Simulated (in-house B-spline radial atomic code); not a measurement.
Stripping americium of all its electrons. The total binding energy is the sum of the 95 successive ionisation energies. Configuration: [Rn] (5f5/2)6 (5f7/2)1 7s2. Level of theory: Dirac-Hartree-Fock, average of the jj configuration, Fermi nucleus of rms radius 5.9048 fm; calculated with a radial B-spline atomic code at the basis-set limit.

Dirac-Coulomb total energy: -30481.8768 hartree. First-order corrections (hartree): Breit 41.13, self-energy 39, vacuum polarisation -9.652, recoil 0.0385.

Problem. What total binding energy follows, and how does it compare with the sum of NIST's ionisation energies?

Solution. 827535 eV from the corrected total, against 827254 ± 970 eV from NIST's table (measured, semi-empirical and theoretical entries, uncertainties added in quadrature). The difference, -281 eV, is within about twice the table's uncertainty, so it can't show the correlation energy.

Problem. What share of the binding belongs to the last two electrons?

Solution. 34 % by NIST's values (281923.0 eV).

The calculation behind this took 1.8 s of wall time on one thread (processor not recorded).
